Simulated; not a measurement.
Isolated molecules relaxed with PBE0-D4/def2-TZVP; ΔE leaves out vibrations. CCSD(T)/CBS is the MP2 limit (def2-TZVPP, def2-QZVPP) plus CCSD(T) − MP2 in def2-TZVPP, frozen cores. For Ga outer-core shells are correlated without core-valence functions, which leaves a few kJ/mol of doubt a bond. Scalar relativity is left out up to krypton. One conformer a species, not always the lowest. Close contacts that the SMILES don't draw, and that count in the energies: Ga···O 2.20 Å in `O[Si](O)(O)[O][GaH2]`.

`O[Si](O)(O)[O][GaH2]` + `O[SiH2]F` → `O[Si](O)(O)O[SiH2]F` + `[OH][GaH2]`  (ligand exchange at the Si–O bond)

```json
{"species": "`O[Si](O)(O)[O][GaH2]`", "MP2/CBS(def2) energy (Eh)": "-2516.91587"}
{"species": "`O[SiH2]F`", "MP2/CBS(def2) energy (Eh)": "-465.92671"}
{"species": "`O[Si](O)(O)O[SiH2]F`", "MP2/CBS(def2) energy (Eh)": "-981.93219"}
{"species": "`[OH][GaH2]`", "MP2/CBS(def2) energy (Eh)": "-2000.90588"}
```

(1) Work out ΔE.

Largest T1 diagnostic among the species: 0.015.

Answers

(1) ΔE = (-981.93219) + (-2000.90588) − (-2516.91587) − (-465.92671) = 0.00451 Eh = +2.8 kcal/mol. CCSD(T)/CBS gives +2.7 kcal/mol.

Leaving LDA and LC-ωPBE aside and taking each functional with its dispersion term where it has one, the values, not all of them listed here, spread over 3.6 kcal/mol, from BLYP-D4 to PBE-QIDH. LDA lies +3.0 kcal/mol from PBE without D4. At CCSD(T), def2-SVP lies +2.3 kcal/mol from the extrapolated value and def2-TZVPP +0.7 kcal/mol.

Wall-clock times of runs on species here (5 to 12 atoms): CCSD(T)/def2-SVP single point (4 runs), 0.85 to 10 s each on 2 threads, plus one NVIDIA H100 GPU for 2 of the runs; PBE0-D4/def2-TZVP vibrational analysis (3 runs), 38 s to 2.8 min each on 2 threads, plus one NVIDIA H100 GPU for one of the runs. The processor was AMD EPYC 7R13 (where recorded). Some hosts and some GPUs were shared with other jobs. The program was a development build.
